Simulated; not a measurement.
`NC(F)([SiH3])BO` + H–F → `NC(F)(F)[SiH3]` + `BO`  (substitution at a C–B bond)

Gas-phase electronic energies from the program, PBE0-D4/def2-TZVP geometries. CCSD(T)/CBS adds triple-zeta CCSD(T) − MP2 to the extrapolated MP2 energy (def2 sets, frozen cores). This one scheme is used for every species. Functionals use def2-TZVPP. B3LYP here is the variant with VWN-RPA as its local correlation; programs differ in this. Each species was taken in one conformer, which may not be the lowest.

`NC(F)([SiH3])BO`:

Z-matrix (Å, degrees):
```
C
F 1 1.430
Si 1 1.922 2 104.6
N 1 1.412 2 112.3 3 116.4
B 1 1.574 2 110.6 3 -116.0
H 3 1.488 1 106.3 2 71.8
H 3 1.483 1 110.3 2 -47.8
H 3 1.485 1 110.7 2 -169.3
H 4 1.011 1 113.6 2 -58.2
H 4 1.011 1 114.1 2 68.7
O 5 1.347 1 118.9 2 12.2
H 5 1.201 1 119.7 2 -171.1
H 11 0.960 5 113.2 1 176.8
```

H–F:

Cartesian coordinates in Å:
```
F 0.445 0.102 -0.055
H -0.445 -0.102 0.055
```

`NC(F)(F)[SiH3]`:

Z-matrix (Å, degrees):
```
C
F 1 1.367
F 1 1.367 2 107.4
N 1 1.420 2 107.0 3 114.6
Si 1 1.930 2 108.4 3 -116.9
H 4 1.012 1 111.2 2 61.1
H 4 1.011 1 111.3 2 -176.3
H 5 1.485 1 107.2 2 -63.1
H 5 1.482 1 111.3 2 58.1
H 5 1.485 1 107.2 2 179.3
```

`BO`:

Z-matrix (Å, degrees):
```
B
O 1 1.348
H 1 1.196 2 116.8
H 1 1.202 2 120.7 3 -180.0
H 2 0.961 1 113.5 3 180.0
```

```json
{"level": "r2SCAN-D4", "ΔE (kJ/mol)": "44.6", "difference from CCSD(T)/CBS": "-12.4"}
{"level": "PBE0-D4", "ΔE (kJ/mol)": "52.8", "difference from CCSD(T)/CBS": "-4.2"}
{"level": "ωB97X-V", "ΔE (kJ/mol)": "42.9", "difference from CCSD(T)/CBS": "-14.1"}
{"level": "PBE", "ΔE (kJ/mol)": "46.0", "difference from CCSD(T)/CBS": "-11.0"}
{"level": "PBE0", "ΔE (kJ/mol)": "47.2", "difference from CCSD(T)/CBS": "-9.8"}
{"level": "B3LYP", "ΔE (kJ/mol)": "38.0", "difference from CCSD(T)/CBS": "-19.0"}
{"level": "SCS-MP2/def2-TZVPP", "ΔE (kJ/mol)": "51.0", "difference from CCSD(T)/CBS": "-6.0"}
{"level": "CCSD/def2-TZVPP", "ΔE (kJ/mol)": "49.6", "difference from CCSD(T)/CBS": "-7.4"}
{"level": "HF/def2-QZVPP", "ΔE (kJ/mol)": "20.7", "difference from CCSD(T)/CBS": "-36.3"}
{"level": "SCS-MP2/def2-QZVPP", "ΔE (kJ/mol)": "53.8", "difference from CCSD(T)/CBS": "-3.2"}
{"level": "CCSD(T)/CBS", "ΔE (kJ/mol)": "57.0", "difference from CCSD(T)/CBS": "0"}
```

Largest T1 diagnostic among the species: 0.014.

The D4 term adds +10.0 kJ/mol with B3LYP and +5.6 kJ/mol with PBE0; it sums over pairs of atoms, weighted by their polarisabilities, and B3LYP, whose exchange is more repulsive, gets the larger term. In def2-TZVPP, CCSD(T) changes the Hartree–Fock value by +31.4 kJ/mol (the triples alone add +2.7 kJ/mol) and MP2 changes it by +40.3 kJ/mol.

CCSD(T)/CBS has its own doubt, a few kJ/mol and more with outer-core shells, so smaller differences from it don't rank the levels.

Wall-clock times of runs on species here (2 to 13 atoms): PBE0-D4/def2-TZVPP single point (4 runs), 0.15 to 2 s each on 2 to 4 threads, plus one NVIDIA H100 GPU for one of the runs; wB97X-V/def2-TZVPP single point (4 runs), 0.4 to 5 s each on 2 to 4 threads, plus one NVIDIA H100 GPU for one of the runs; CCSD(T)/def2-TZVPP single point (4 runs), 0.25 s to 1.8 min each on 2 to 4 threads, plus one NVIDIA H100 GPU for one of the runs; MP2/def2-QZVPP single point (2 runs), 3.6 to 15 s each on 2 to 4 threads, plus one NVIDIA H100 GPU for one of the runs; PBE0-D4/def2-TZVP vibrational analysis (3 runs), 1.2 s to 1.9 min each on 2 to 4 threads; CCSD(T)/def2-QZVPP single point (2 runs), 0.75 to 37 s each on 2 threads. They ran on AMD EPYC 7R13 or Arm Neoverse V2 (where recorded). Some hosts and some GPUs were shared with other jobs. The program was a development build.
